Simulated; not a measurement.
Task: The mean radii <r> (bohr) of the occupied orbitals of an atom or ion are listed with their occupations. Method: scalar-relativistic Kohn-Sham, BLYP, spin-unpolarised, spherical densities, finite nucleus; Fermi nuclear charge, rms radius of each element as measured or else 0.836 A^(1/3) + 0.57 fm; computed with a radial shooting solver on a logarithmic mesh with Libxc functionals.

orbital  occ.      <r>
1s          2  0.01529
2s          2  0.06431
2p          6  0.05882
3s          2   0.1659
3p          6   0.1685
3d         10   0.1528
4s          2   0.3633
4p          6   0.3884
4d         10   0.4064
4f         14   0.4177
5s          2   0.7882
5p          6   0.8940
5d         10    1.114
6s          2    1.850
6p          2    2.265

Name the element and its charge.

Result: Z = 85, astatine, charge +3: At3+ in [Hg] 6p2. The 1s radius gives Z: for a bare nucleus <r> = (2 gamma + 1)/(2Z) with gamma = sqrt(1 - (Z/c)^2), 0.01511 bohr for Z = 85, and screening makes it slightly larger (0.01529 here). The occupations add up to 82, and the charge is Z minus that.

Timing: the calculation behind this took 0.25 s of wall time on one thread (processor not recorded).
